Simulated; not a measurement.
Results of a calculation; reference values are marked as such.
Br4+, 31 electrons, occupied as [Ar] 3d10 4s2 4p1. Level of theory: Dirac Kohn-Sham, exchange-only PBE, spin-unpolarised, spherical densities, finite nucleus; open shells are shared between the two j in proportion to 2j + 1; Fermi nuclear charge, rms radius 4.1629 fm (a radial shooting solver on a logarithmic mesh with Libxc functionals).

Unscreened Slater integrals over Kohn-Sham orbitals (eV). Large and small components are both included.

\begin{tabular}{lr}
integral & value \\ \hline
F0(4p3/2,4p3/2) & 14.310 \\
F2(4p3/2,4p3/2) & 7.6157 \\
F0(4p3/2,4p1/2) & 14.411 \\
G2(4p3/2,4p1/2) & 7.6624 \\
F0(4p3/2,4s1/2) & 15.151 \\
G1(4p3/2,4s1/2) & 10.227 \\
F0(4p3/2,3d5/2) & 18.411 \\
F2(4p3/2,3d5/2) & 4.2032 \\
G1(4p3/2,3d5/2) & 1.4665 \\
G3(4p3/2,3d5/2) & 1.3639 \\
F0(4p1/2,4p1/2) & 14.516 \\
F0(4p1/2,4s1/2) & 15.277 \\
G1(4p1/2,4s1/2) & 10.389 \\
F0(4p1/2,3d5/2) & 18.649 \\
G3(4p1/2,3d5/2) & 1.4094 \\
F0(4s1/2,4s1/2) & 16.201 \\
F0(4s1/2,3d5/2) & 20.489 \\
G2(4s1/2,3d5/2) & 1.9133 \\
F0(3d5/2,3d5/2) & 42.481 \\
F2(3d5/2,3d5/2) & 20.334 \\
F4(3d5/2,3d5/2) & 12.790 \\
\end{tabular}

The run behind this took 0.09 s (wall time) on one thread (processor not recorded).
